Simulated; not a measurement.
Program: an electronic-structure code.

Input file:

```yaml
crystal:
  periodic: [false, false, false]
  atoms:
    - { symbol: O, position_ang: [-0.31178, 1.54264, -1.47093] }
    - { symbol: Si, position_ang: [-0.03155, 0.80718, -0.06405] }
    - { symbol: S, position_ang: [-0.35853, -1.32031, -0.38176] }
    - { symbol: S, position_ang: [0.01095, -2.0093, 1.51803] }
    - { symbol: H, position_ang: [-0.96545, 1.24422, -2.09898] }
    - { symbol: H, position_ang: [1.37534, 1.01517, 0.21887] }
    - { symbol: H, position_ang: [-0.96, 1.20095, 0.98435] }
    - { symbol: H, position_ang: [1.24102, -2.48055, 1.29446] }
basis:
  gaussian: { orbitals: def2-SVP }
hamiltonian:
  xc: lda
neb:
  order_check: false
  images: 7
  f_tol: 0.05
  max_iterations: 8
  final_atoms:
    - { symbol: H, position_ang: [-1.15706, -1.65377, 2.06069] }
    - { symbol: H, position_ang: [-0.96, 1.20095, 0.98435] }
    - { symbol: H, position_ang: [1.37534, 1.01517, 0.21887] }
    - { symbol: H, position_ang: [-0.96545, 1.24422, -2.09898] }
    - { symbol: S, position_ang: [0.01095, -2.0093, 1.51803] }
    - { symbol: S, position_ang: [-0.35853, -1.32031, -0.38176] }
    - { symbol: Si, position_ang: [-0.03155, 0.80718, -0.06405] }
    - { symbol: O, position_ang: [-0.31178, 1.54264, -1.47093] }
  initial_path: idpp
```

Command:

```bash
$ dft run input.yaml --threads 1 --pin off --max-ram 2048MiB --backend cpu --events-out ev --progress --plain --runs-dir out
```

Question: What does the program answer?

Answer: The program refused the input.

```
Error: 8 input errors — fix all and re-run
  1. invalid value for `neb.final_atoms`: atom 0 is H but atom 0 of crystal.atoms is O — the final endpoint must list the same atoms in the same order
  2. invalid value for `neb.final_atoms`: atom 1 is H but atom 1 of crystal.atoms is Si — the final endpoint must list the same atoms in the same order
  3. invalid value for `neb.final_atoms`: atom 2 is H but atom 2 of crystal.atoms is S — the final endpoint must list the same atoms in the same order
  4. invalid value for `neb.final_atoms`: atom 3 is H but atom 3 of crystal.atoms is S — the final endpoint must list the same atoms in the same order
  5. invalid value for `neb.final_atoms`: atom 4 is S but atom 4 of crystal.atoms is H — the final endpoint must list the same atoms in the same order
  6. invalid value for `neb.final_atoms`: atom 5 is S but atom 5 of crystal.atoms is H — the final endpoint must list the same atoms in the same order
  7. invalid value for `neb.final_atoms`: atom 6 is Si but atom 6 of crystal.atoms is H — the final endpoint must list the same atoms in the same order
  8. invalid value for `neb.final_atoms`: atom 7 is O but atom 7 of crystal.atoms is H — the final endpoint must list the same atoms in the same order
```

The LDA/def2-SVP path search behind this (8 atoms in its input) lasted 0.04 s of wall time on one thread of Intel Xeon at 2.5 GHz (Skylake/Cascade Lake). The host was shared, and the program was a development build.
